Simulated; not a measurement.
Q: The mean radii <r> (bohr) of the occupied orbitals of an atom or ion are listed with their occupations. Calculated with a radial shooting solver on a logarithmic mesh with Libxc functionals: scalar-relativistic Kohn-Sham, r2SCAN, spin-polarised, spherical densities, finite nucleus; meta-GGA in the generalised Kohn-Sham scheme; Fermi nuclear charge, rms radius of each element as measured or else 0.836 A^(1/3) + 0.57 fm.

orbital  occ.      <r>
1s up       1  0.01323
1s down     1  0.01323
2s up       1  0.05551
2s down     1  0.05551
2p up       3  0.05203
2p down     3  0.05203
3s up       1   0.1424
3s down     1   0.1424
3p up       3   0.1468
3p down     3   0.1468
3d up       5   0.1337
3d down     5   0.1336
4s up       1   0.2940
4s down     1   0.2940
4p up       3   0.3116
4p down     3   0.3116
4d up       5   0.3136
4d down     5   0.3135
5s up       1   0.5327
5s down     1   0.5329
5p up       3   0.5679
5p down     3   0.5672
6s up       1   0.8560

Name the element and its charge. Open shells, if any, are filled with parallel spins first.

A: Z = 94, plutonium, charge +39: Pu39+ in [Xe] 6s1. The 1s radius gives Z: for a bare nucleus <r> = (2 gamma + 1)/(2Z) with gamma = sqrt(1 - (Z/c)^2), 0.01306 bohr for Z = 94, and screening makes it slightly larger (0.01323 here). The occupations add up to 55, and the charge is Z minus that.

Timing: the calculation behind this needed 0.22 s of wall time on one thread (processor not recorded).
